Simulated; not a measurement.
Species: Lv. Configuration: [Rn] 5f14 6d10 7s2 7p4 (a chosen configuration; the ground configuration is not known). All-electron calculation, scalar-relativistic Kohn-Sham, r2SCAN, spin-polarised, spherical densities, finite nucleus; open shells are filled with parallel spins first (spin-orbit coupling, left out, can overturn this in heavy ions); meta-GGA in the generalised Kohn-Sham scheme; Fermi nuclear charge, rms radius 6.12 fm (estimated from 0.836 A^(1/3) + 0.57 fm). Program: a radial shooting solver on a logarithmic mesh with Libxc functionals.

Radial electron density D(r) = 4 pi r^2 rho(r):

r (bohr),D(r) (e/bohr),spin D(r)
0.0007001,61.66,-0.000244
0.0008216,71.67,-0.000278
0.0009642,82.77,-0.000312
0.001131,94.89,-0.000345
0.001328,107.9,-0.000374
0.001558,121.6,-0.000394
0.001829,135.6,-0.000398
0.002146,149.3,-0.000378
0.002518,162.2,-0.000320
0.002955,173.5,-0.000207
0.003468,182.2,-0.0000151
0.00407,187.5,0.000285
0.004776,188.8,0.000732
0.005604,185.8,0.00137
0.006577,179.0,0.00225
0.007718,169.7,0.00342
0.009057,160.5,0.00490
0.01063,154.6,0.00669
0.01247,155.4,0.00868
0.01464,165.6,0.0106
0.01718,184.9,0.0122
0.02016,209.9,0.0127
0.02365,233.2,0.0116
0.02776,246.0,0.00843
0.03257,242.4,0.00362
0.03823,224.3,-0.00126
0.04486,202.9,-0.00348
0.05264,194.0,-0.000412
0.06178,206.5,0.00797
0.0725,231.8,0.0169
0.08508,246.9,0.0188
0.09984,233.4,0.0101
0.1172,198.3,-0.000874
0.1375,171.9,0.00130
0.1613,175.1,0.0199
0.1893,192.4,0.0333
0.2222,187.4,0.0198
0.2607,148.4,-0.00195
0.306,102.8,0.0121
0.3591,81.63,0.0566
0.4214,83.19,0.0618
0.4945,83.45,0.00648
0.5803,70.51,-0.0141
0.681,52.15,0.0725
0.7991,38.10,0.174
0.9378,29.48,0.141
1.101,23.04,-0.0115
1.291,17.07,-0.0839
1.516,11.87,0.0854
1.779,7.929,0.448
2.087,5.245,0.796
2.449,3.475,0.948
2.874,2.273,0.862
3.373,1.416,0.628
3.958,0.8012,0.369
4.645,0.3927,0.173
5.451,0.1598,0.0624
6.397,0.05247,0.0165
7.507,0.01358,0.00288
8.809,0.002710,0.000232
10.34,0.0004073,-0.0000273

D(r) has 5 maxima, at r = 0.00463, 0.0291, 0.0858, 0.202, 0.460 bohr, and minima at 0.0113, 0.0522, 0.145, 0.377 bohr, inside which lie 1.76, 10.45, 30.12, 62.66 electrons.

The run behind this took 0.34 s of wall time on one thread of Arm Neoverse V2. The host was shared, so the time is rough.
